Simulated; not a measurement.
Reactions of C₉H₈O₂S, SMILES `C#CCS(=O)(=O)c1ccccc1`.

Isolated molecules relaxed with PBE0-D4/def2-TZVP; ΔE leaves out vibrations. CCSD(T)/CBS is the MP2 limit (def2-TZVPP, def2-QZVPP) plus CCSD(T) − MP2 in def2-TZVPP, frozen cores. This one scheme is used for every species, atoms too. For atomizations the MP2-based limit and the directly extrapolated one differ by several kJ/mol either way, and by 10 to 25 for some Ge, Se and Sn compounds, so smaller differences from it don't rank the levels. Open shells (•) are unrestricted, without spin–orbit coupling. Spin–orbit coupling would lower the free atoms: a little for C, O, S. Each species was taken in one conformer, which may not be the lowest.

(1) Order these by ΔE at CCSD(T)/CBS, lowest first. (An estimate is asked.)
A. `C#CCS(=O)(=O)c1ccccc1` + `N=CO` → `C#COC=N` + `CS(=O)(=O)c1ccccc1`
B. `C#CCS(=O)(=O)c1ccccc1` → 9 C• + 8 H• + 2 O• + S•
C. `C#CCS(=O)(=O)c1ccccc1` + `C[SiH2]BS` → `C#CSB[SiH2]C` + `CS(=O)(=O)c1ccccc1`
D. `C#CCS(=O)(=O)c1ccccc1` + H₂ → `CS(=O)(=O)c1ccccc1` + acetylene

Largest T1 diagnostic: 0.015, for `C#COC=N`.

Answers

(1) D (-0.52 eV), C (+0.47 eV), A (+0.89 eV), B (+95.34 eV).

Wall times of runs on species here: PBE0-D4/def2-TZVP vibrational analysis (6 runs), 0.15 s to 4.9 min each. They ran on 2 to 4 threads of various AMD EPYC and Arm Neoverse processors (where recorded). Some shared hosts; development build.
